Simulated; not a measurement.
Results of a calculation; reference values are marked as such.
Md71+, configuration [Ar] 3d8 4s2 5s2 (not the ground configuration). Code: a radial shooting solver on a logarithmic mesh with Libxc functionals. Model: scalar-relativistic Kohn-Sham, BLYP, spin-polarised, spherical densities, point nucleus; open shells are filled with parallel spins first (spin-orbit coupling, left out, can overturn this in heavy ions).

Unscreened Slater integrals over Kohn-Sham orbitals (eV). They are taken over the spin-up orbitals. Empty in this configuration: 4p.

\begin{tabular}{lr}
integral & value \\ \hline
F0(5s,5s) & 59.720 \\
F0(5s,4s) & 70.759 \\
G0(5s,4s) & 5.6553 \\
F0(5s,3d) & 80.287 \\
G2(5s,3d) & 4.5026 \\
F0(5s,4p) & 69.852 \\
G1(5s,4p) & 7.6520 \\
F0(4s,4s) & 99.558 \\
F0(4s,3d) & 123.54 \\
G2(4s,3d) & 12.750 \\
F0(4s,4p) & 96.784 \\
G1(4s,4p) & 63.863 \\
F0(3d,3d) & 208.46 \\
F2(3d,3d) & 107.34 \\
F4(3d,3d) & 69.341 \\
F0(3d,4p) & 118.86 \\
F2(3d,4p) & 35.817 \\
G1(3d,4p) & 11.516 \\
G3(3d,4p) & 11.829 \\
F0(4p,4p) & 94.366 \\
F2(4p,4p) & 48.467 \\
\end{tabular}

Derived for the open shells (J is the average intra-shell exchange parameter used in DFT+U). 3d: Racah B = F2/49 - 5 F4/441 = 1.404 eV, C = 35 F4/441 = 5.503 eV, C/B = 3.92, F4/F2 = 0.646, J = (F2 + F4)/14 = 12.62 eV.

Cost: the run behind this took 0.29 s of wall time on one thread (processor not recorded).
